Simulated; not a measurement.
**Ligand exchange: Nb(CH3)(OH)2O + HOI → Nb(OH)3O + CH3I**

Species: Nb(CH3)(OH)2O, singlet; HOI (hypoiodous acid) `OI`, singlet; Nb(OH)3O, singlet; CH3I (methyl iodide) `CI`, singlet. The partners trade CH3 for OH: Nb–CH3 and I–OH bonds give way to Nb–OH and I–CH3.

Shapes, held fixed at every level: PBE0-D4/def2-TZVP. Flexible molecules stand in one conformer, not always the lowest. Programs: an electronic-structure code. The zero-point and thermal change to 298 K, harmonic and unscaled (PBE0-D4/def2-TZVP), is +4.1 kJ/mol.

| level | kind | ΔH(298 K) (kJ/mol) | less CCSD(T)/def2-TZVPP | core time (sum over the molecules) |
| --- | --- | --- | --- | --- |
| SPW92/def2-TZVPP | LDA | -235.1 | +5.3 | 16 s |
| PBE-D4/def2-TZVPP | GGA | -227.3 | +13.1 | 24 s |
| PBE0-D4/def2-TZVPP | global hybrid | -238.1 | +2.3 | 25 s |
| wB97X-V/def2-TZVPP | range-separated hybrid | -239.9 | +0.5 | 78 s |
| B2PLYP/def2-TZVPP | double hybrid | -241.1 | -0.7 | 57 s |
| MP2/def2-TZVPP | perturbation theory | -251.6 | -11.2 | – |
| CCSD(T)/def2-TZVPP | coupled cluster or CI | -240.4 | 0.0 | 26 min |

The highest level, CCSD(T)/def2-TZVPP, gives ΔH(298 K) = -240.4 kJ/mol; the levels span -251.6 to -227.3. The column of differences is taken from that level and isn't an error. No measured value is set beside it here. T1 is large for Nb(CH3)(OH)2O (0.022), Nb(OH)3O (0.022), so single-reference values are less sure there. For atoms past krypton def2 sets carry core potentials with scalar relativity. Outer-core shells of I, Nb are correlated in most correlated rows, in sets that cover them unevenly. Core time is wall time times threads, on shared x86 and Arm servers, and rough.

Time and hardware: 28 timed runs behind this (inputs of 3 to 10 atoms) needed 0.45 s to 5.2 min of wall time each (median 2.2 s), on 4 threads of Arm Neoverse V1 or Arm Neoverse V2 (where recorded). Among them: PBE-D4/def2-TZVPP single point (4 runs), 0.5 to 2.8 s each; CCSD(T)/def2-TZVPP single point (4 runs), 1.9 s to 5.2 min each. Each time covers all that its run computed. Some hosts were shared, and the program was a development build.
